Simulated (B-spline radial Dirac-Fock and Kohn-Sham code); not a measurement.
# The N7-O45O45 Auger spectrum of Bh⁴⁺

System: bohrium as Bh⁴⁺, [Rn] 5f14 6d3 (predicted ground configuration).

These are calculated numbers from a B-spline atomic structure program; the model is multi-electron Dirac-Fock with separately optimised hole states, Breit and Lamb-shift corrections added in first order. The two-hole levels come from diagonalising the Coulomb interaction among the jj configurations; intensities are independent-particle Coulomb rates. Kinetic energies are from the vacuum level. Correlation energy is missing from these numbers. Open outer shells are spectators and are not coupled to the holes.

```tsv
kinetic energy (eV)	J	leading jj holes (weight)	leading LS term (weight)	intensity (%)
254.4	0	O4O4 (0.99)	¹S0 (0.50)	1.4
261.3	2	O4O4 (0.99)	³F2 (0.61)	2.8
280.8	4	O4O5 (0.99)	¹G4 (0.86)	45.1
281.3	1	O4O5 (1.00)	³P1 (1.00)	1.1
282.5	2	O4O5 (0.99)	³P2 (0.51)	6.5
285.1	3	O4O5 (1.00)	³F3 (1.00)	7.6
299.0	0	O5O5 (0.99)	³P0 (0.50)	0.1
304.6	2	O5O5 (1.00)	¹D2 (0.49)	11.6
307.0	4	O5O5 (0.99)	³F4 (0.86)	24.0
```

The strongest line, by its leading LS label ¹G4, lies at 280.8 eV. The mean weight of the leading component is 0.99 in jj and 0.70 in LS coupling, so jj labels describe these levels better.
